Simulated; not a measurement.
Results of a calculation; reference values are marked as such.
Sg III, configuration [Rn] 5f14 6d3 7s1. Level of theory: Dirac Kohn-Sham, PW91, spin-unpolarised, spherical densities, finite nucleus; open shells fill j = l - 1/2 first; Fermi nuclear charge, rms radius 5.97 fm (estimated from 0.836 A^(1/3) + 0.57 fm) (a radial shooting solver on a logarithmic mesh with Libxc functionals).

Radial electron density D(r) = 4 pi r^2 rho(r):

r (bohr),D(r) (e/bohr)
0.0004742,21.68
0.0005521,26.16
0.0006479,31.71
0.0007543,37.88
0.0008851,45.43
0.00103,53.70
0.001209,63.61
0.001408,74.21
0.001639,85.93
0.001923,99.33
0.002239,112.9
0.002627,127.5
0.003059,141.3
0.003589,155.0
0.004179,166.3
0.004865,175.1
0.005709,180.7
0.006646,182.1
0.007799,179.4
0.009079,173.3
0.01065,165.2
0.0124,158.3
0.01444,155.0
0.01695,158.0
0.01973,168.1
0.02315,184.4
0.02695,200.5
0.03163,211.2
0.03682,210.4
0.04286,199.0
0.0503,182.7
0.05856,174.5
0.06872,181.4
0.08,199.2
0.09388,212.9
0.1093,205.6
0.1272,178.9
0.1493,150.6
0.1738,144.0
0.204,156.7
0.2375,163.1
0.2787,142.9
0.3244,105.8
0.3777,74.87
0.4432,62.80
0.5159,62.97
0.6055,60.46
0.7048,51.24
0.8271,38.96
0.9629,28.95
1.121,21.20
1.315,14.68
1.531,9.753
1.797,5.977
2.092,3.643
2.455,2.126
2.858,1.218
3.327,0.6285
3.905,0.2628
4.546,0.09379
5.335,0.02408
6.21,0.004489
7.288,0.0004972

D(r) has 5 maxima, at r = 0.00649, 0.0337, 0.0969, 0.232, 0.528 bohr, and minima at 0.0147, 0.0595, 0.168, 0.465 bohr, inside which lie 2.18, 10.68, 30.42, 63.69 electrons.

Timing: the calculation behind this took 0.2 s of wall time on one thread of Arm Neoverse V2. The host was shared with other jobs.
